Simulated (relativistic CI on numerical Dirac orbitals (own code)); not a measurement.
# Calculated levels, Rf⁶⁵⁺

Computed by Dirac-Coulomb-Breit CI, orbitals from a KLI potential per configuration, model QED (radiative potential, 1s self-energy scaled to tabulated hydrogen-like ionisation energies), unscaled Slater integrals (own radial code, finite nucleus).

Configuration list (outside the closed core [Ar] 3d10): 4s²4p⁶4d³, 4s²4p⁶4d²4f, 4s²4p⁵4d⁴, 4s4p⁶4d⁴, 4s4p⁶4d³4f, 4s²4p⁶4d4f5s, 4s²4p⁶4d²5s, 4s²4p⁶4d²5p, 4s²4p⁶4d²5d, 4s²4p⁵4d³5s, 4s²4p⁶4d4f², 4s²4p⁶4f³, 4s4p⁶4d4f³, 4s²4p⁶4f²5s, 4s²4p⁶4f²5p, 4s²4p⁶4d5s², 4s²4p⁶4f5s², 4s4p⁶4d4f5s², 4s²4p⁶5s²5p. Double excitations out of closed p, d and f shells are left out; levels of such configurations are missing from the list, as are those of other unlisted configurations, and high levels can miss mixing partners. These lack a partner that the ground configuration has and come out too high: 4s²4p⁶4d²5d, 4s²4p⁵4d³5s.

The lowest level is 4s²4p⁶4d³ ²D3/2, with 43 % of that term; Hund's rules for 4s²4p⁶4d³ give ⁴F with J = 3/2, of which the calculation keeps J, while another term leads.

```csv
No.,Configuration,Term,J,E (Ry),%,Lifetime (s)
1,4s²4p⁶4d³,²D,3/2,0.0000,43,
2,4s²4p⁶4d³,⁴F,5/2,7.6801,78,7.96e-08
3,4s²4p⁶4d³,⁴P,3/2,7.9295,38,1.03e-07
4,4s²4p⁶4d³,²H,9/2,8.1946,50,
5,4s²4p⁶4d³,⁴P,1/2,8.1987,55,2.78e-07
6,4s²4p⁶4d³,²G,7/2,8.2158,51,4.43e-05
7,4s²4p⁶4d³,²D,5/2,9.3727,53,1.32e-06
8,4s²4p⁶4d³,⁴F,7/2,15.7676,73,4.81e-08
9,4s²4p⁶4d³,⁴F,9/2,16.0450,47,8.10e-08
10,4s²4p⁶4d³,⁴P,3/2,16.2139,40,4.50e-08
11,4s²4p⁶4d³,²P,1/2,16.3675,55,6.57e-08
12,4s²4p⁶4d³,⁴P,5/2,16.3767,49,7.55e-08
13,4s²4p⁶4d³,²H,11/2,16.5098,100,2.17e-07
14,4s²4p⁶4d³,²F,7/2,16.8808,73,1.71e-07
15,4s²4p⁶4d³,²F,5/2,16.8997,46,1.30e-07
16,4s²4p⁶4d³,²D,3/2,17.8516,85,1.07e-07
17,4p⁵4d⁴(1S),²P°,3/2,20.5167,20,2.85e-11
18,4s²4p⁶4d³,²G,9/2,24.1266,46,4.34e-08
19,4s²4p⁶4d³,²P,3/2,24.7203,46,4.22e-08
20,4s²4p⁶4d³,²D,5/2,25.1805,56,3.90e-08
21,4p⁵4d⁴(3P),⁴D°,5/2,27.7710,29,3.14e-11
22,4p⁵4d⁴(5D),⁴P°,1/2,28.2134,27,1.84e-11
23,4p⁵4d⁴(3P),²D°,3/2,28.2814,26,3.61e-11
24,4p⁵4d⁴(1D),²F°,7/2,28.2892,25,3.61e-11
25,4p⁵4d⁴(3F),⁴F°,9/2,28.3083,27,3.82e-11
26,4p⁵4d⁴(1G),²H°,11/2,28.5625,31,7.85e-11
27,4p⁵4d⁴(1G),²G°,7/2,28.6991,21,2.30e-11
28,4p⁵4d⁴(1G),²F°,5/2,28.9404,24,2.22e-11
29,4p⁵4d⁴(3F),⁴D°,3/2,29.2168,21,2.11e-11
30,4p⁵4d⁴(3F),⁴D°,5/2,29.3293,22,1.45e-11
31,4p⁵4d⁴(3F),²G°,9/2,29.4934,32,6.91e-11
32,4p⁵4d⁴(3D),²F°,7/2,29.6651,25,4.20e-11
33,4p⁵4d⁴(1G),²F°,5/2,29.7063,26,2.11e-12
34,4p⁵4d⁴(1F),²D°,3/2,30.1320,27,1.30e-12
35,4p⁵4d⁴(5D),⁴D°,1/2,30.1974,24,9.02e-13
36,4d²(3F)4f,⁴H°,7/2,31.2193,44,1.39e-10
37,4d²(3F)4f,⁴I°,9/2,31.3049,56,1.16e-10
38,4d²(1D)4f,²P°,1/2,32.7315,30,2.81e-13
39,4d²(1S)4f,²F°,5/2,32.8889,42,1.15e-10
40,4d²(1D)4f,²F°,7/2,34.2608,23,4.50e-12
41,4d²(3F)4f,⁴F°,5/2,34.4611,21,2.85e-12
42,4d²(3F)4f,⁴I°,11/2,34.5415,27,5.45e-12
43,4d²(3F)4f,⁴P°,3/2,34.5586,21,1.48e-12
44,4d²(3F)4f,⁴H°,9/2,34.5856,28,5.51e-12
45,4d²(3F)4f,²D°,3/2,34.9445,26,1.31e-13
```

Energies count from the lowest computed level; ° marks odd parity; lifetimes are radiative, by E1, M1, E2, M2, E3 decay to levels of this space only; some are left blank where a channel outside the calculation adds to the decay or the decay crosses a small, uncertain gap. Percentages are summed over parent terms; the parents shown are those of the largest component, closed shells are left out there.

The mean weight of the leading LS term, summed over parents, in these 45 levels is 40 %, and that of the leading jj configuration (from the same eigenvectors) 93 %, so jj coupling describes them better and the LS labels are nominal.

At this charge energies of transitions that change n are usually good to better than 1 %, and those within a shell (Δn = 0) to a few per cent.

LS names give the leading component of a level, which can be under half, so a name can repeat, a term be missing and a line seem to break the LS rules.

Run time: the calculation behind this needed 2.5 s (wall time) on one thread of AMD EPYC 7R43 (Zen 3). The host was shared, so the time is rough.
